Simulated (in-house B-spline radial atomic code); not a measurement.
**Binding energies in Mt10+**

NIST's tabulated ground configuration is [Rn] 5f13; each binding energy is the energy of the ion with one electron taken from that subshell, relaxed, less that of the parent. All numbers are computed (Dirac-Hartree-Fock, average of configuration; Fermi nucleus of rms radius 6.01962 fm) with a B-spline radial code for spherical atoms, not measured. Energies include first-order Breit, QED and recoil terms.

```tsv
subshell	X-ray name	binding energy (eV)	-ε (eV)	relaxation (eV)
1s	K	177474	178962.2	122.1
2s	L1	35944.9	36227.5	71.0
2p1/2	L2	34878.3	35177.5	78.7
2p3/2	L3	25703.9	25875.2	67.6
3s	M1	9759.3	9845.8	40.0
3d3/2	M4	6284.7	6341.9	40.7
3d5/2	M5	5895.7	5946.2	39.0
4s	N1	2897.6	2928.9	18.8
4p1/2	N2	2658.9	2690.6	19.3
4p3/2	N3	2029.1	2050.2	16.1
4d3/2	N4	1660.6	1680.5	16.8
4d5/2	N5	1555.7	1573.5	16.0
5s	O1	858.9	869.3	7.1
5p1/2	O2	753	763.1	6.9
5p3/2	O3	579.1	585.3	5.1
5d3/2	O4	423.1	428.2	4.6
5d5/2	O5	397.5	401.8	4.2
6s	P1	272.3	274.3	1.1
6p1/2	P2	231	232.8	1.1
5f	-	210.4	213.2	3.0
6p3/2	P3	189.9	190.7	0.6
```

Relaxation = -ε minus the binding energy without Breit, QED and recoil terms.

Emission lines follow as differences of binding energies, with λ = 12398.42 eV·Å / E:

```csv
line,holes,energy (eV),wavelength (Å)
K-L3,1s → 2p3/2,151770.5,0.081692
K-L2,1s → 2p1/2,142596.1,0.086948
L3-M5,2p3/2 → 3d5/2,19808.2,0.62592
L2-M4,2p1/2 → 3d3/2,28593.6,0.43361
L3-M1,2p3/2 → 3s,15944.6,0.77759
L2-N4,2p1/2 → 4d3/2,33217.7,0.37325
```

Problem. What screening constant σ does Moseley's law, E = (3/4)·13.6057 eV·(Z - σ)², need for K-L3?

Solution. σ = -12.96.

Moseley's non-relativistic formula needs a falling, then negative, screening constant for heavy elements, because relativity binds the 1s electron more strongly than the formula allows.

Problem. What does it cost to remove both a 2p3/2 and a 6p1/2 electron?

Solution. 25960 eV, which is 25.37 eV more than the two single binding energies together.

Problem. What does it cost to remove both a 3d5/2 and a 5d3/2 electron?

Solution. 6354.8 eV, which is 36 eV more than the two single binding energies together.

Run times: 39 timed runs behind this took 1.2 to 1.5 s of wall time each (median 1.2 s), on one thread (processor not recorded).
